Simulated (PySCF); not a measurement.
Run record: excited-state job, `C#[C][Ge@]([CH3])([PH2])[CH2]C`.

Computed with TDDFT CAM-B3LYP/def2-SVPD, vertical, gas phase, core orbitals frozen in the response (PySCF 2.14.0, density-fitted response routines). Geometry: GFN2-xTB. The input is one job of a driver script: a line of settings, then coordinates in Å.

Command:
```bash
OMP_NUM_THREADS=1 python probes_run.py task.json out
```

Input:
```
{"job": {"kind": "uv", "xc": "CAM-B3LYP", "basis": "def2-SVPD", "nstates": 8, "ntriplets": 3}, "charge": 0, "multiplicity": 1}
C     -0.268610     2.954807     0.329583
C      0.064499     1.805261     0.208776
Ge     0.590548    -0.022935    -0.073258
C      2.180856    -0.359713     1.075605
P      1.099836    -0.350312    -2.328786
C     -0.953410    -1.173723     0.480214
C     -2.201953    -0.919269    -0.350154
H     -0.557710     3.959641     0.458009
H      2.519219    -1.385273     0.957813
H      2.998351     0.303019     0.805993
H      1.937980    -0.193807     2.120750
H      1.933069     0.759191    -2.354579
H      0.009515     0.398492    -2.746908
H     -1.163353    -0.990501     1.534473
H     -0.652353    -2.218325     0.388434
H     -2.513434     0.120305    -0.257300
H     -2.007704    -1.125162    -1.402567
H     -3.024105    -1.555379    -0.024374
```

**Question.** Estimate the output.

**Answer.** 
```
coarse grid: 66920 points
cycle   1  E = -2614.8968473589  dE = -1.627e-01  |g| = 5.658e-01  |ddm| = 8.780e+00
cycle   2  E = -2614.9132277568  dE = -1.638e-02  |g| = 5.530e-01  |ddm| = 1.975e+00
cycle   3  E = -2614.9608383730  dE = -4.761e-02  |g| = 4.111e-02  |ddm| = 8.767e-01
cycle   4  E = -2614.9610824337  dE = -2.441e-04  |g| = 2.184e-02  |ddm| = 1.872e-01
cycle   5  E = -2614.9611814899  dE = -9.906e-05  |g| = 1.009e-02  |ddm| = 6.389e-02
cycle   6  E = -2614.9612065740  dE = -2.508e-05  |g| = 2.139e-03  |ddm| = 2.092e-02
cycle   7  E = -2614.9612078349  dE = -1.261e-06  |g| = 4.424e-04  |ddm| = 5.242e-03
final grid: 140096 points
cycle   8  E = -2614.9611731219  dE = -7.930e-08  |g| = 3.625e-04  |ddm| = 5.607e-03
cycle   9  E = -2614.9611731244  dE = -2.517e-09  |g| = 3.745e-04  |ddm| = 1.307e-03
cycle  10  E = -2614.9611731581  dE = -3.363e-08  |g| = 6.486e-05  |ddm| = 6.417e-04
cycle  11  E = -2614.9611731591  dE = -1.044e-09  |g| = 1.576e-05  |ddm| = 1.155e-04
cycle  12  E = -2614.9611731592  dE = -1.151e-10  |g| = 7.099e-06  |ddm| = 6.890e-05
converged SCF energy = -2614.9611731592

Static polarisability (au): isotropic 115.814, principal 110.590 112.616 124.234

Singlet excitations
state   eV       nm        f      main configurations
  1   6.1708    200.9   0.00045   H->L+2 0.17, H-1->L 0.15, H-1->L+1 0.12
  2   6.3599    194.9   0.07948   H->L 0.27, H->L+1 0.16, H-1->L+2 0.14
  3   6.3841    194.2   0.00695   H->L+2 0.23, H-1->L 0.18, H-1->L+1 0.12
  4   6.6127    187.5   0.00342   H->L+3 0.54, H->L+2 0.17, H->L+4 0.09
  5   6.7156    184.6   0.01796   H->L 0.43, H->L+1 0.38
  6   6.9557    178.2   0.31212   H->L+1 0.27, H-2->L+1 0.13, H->L 0.11
  7   7.4086    167.4   0.02712   H-1->L 0.49, H-3->L 0.10, H-2->L 0.09
  8   7.5770    163.6   0.03687   H->L+2 0.23, H-1->L+1 0.14, H-3->L+2 0.11

Triplet excitations (Tamm-Dancoff, eV): 5.0742 5.4276 5.6019
```

The SCF starts on a coarse grid where the log names one; the energy can jump when the final grid takes over, and dE then counts from the start density on the new grid. H and L stand for HOMO and LUMO; the number after each pair is its weight.

**Question.** How does the lowest singlet excitation compare with the HOMO–LUMO gap?

**Answer.** HOMO -8.48 eV and LUMO 0.90 eV give a gap of 9.38 eV; S1 at 6.17 eV lies 3.21 eV below it.

**Question.** Give S1 in cm⁻¹ and kJ/mol.

**Answer.** 6.1708 eV × 8065.54 = 49771 cm⁻¹; × 96.485 = 595.4 kJ/mol.

Summary of the converged run: HOMO -8.48 eV, LUMO 0.90 eV; lowest singlet 6.17 eV; lowest triplet 5.07 eV (Tamm–Dancoff); mean polarisability 115.8 au.

 The CAM-B3LYP/def2-SVPD calculation is non-relativistic and has no spin–orbit coupling, an omission that weighs most on germanium.

The run took 96 s on Arm Neoverse V1, one thread (shared host), and the process peaked at 1.2 GiB of memory.

One conformer stands for the species.
Labels such as C1 count atoms from 1, the log's own numbers from 0.
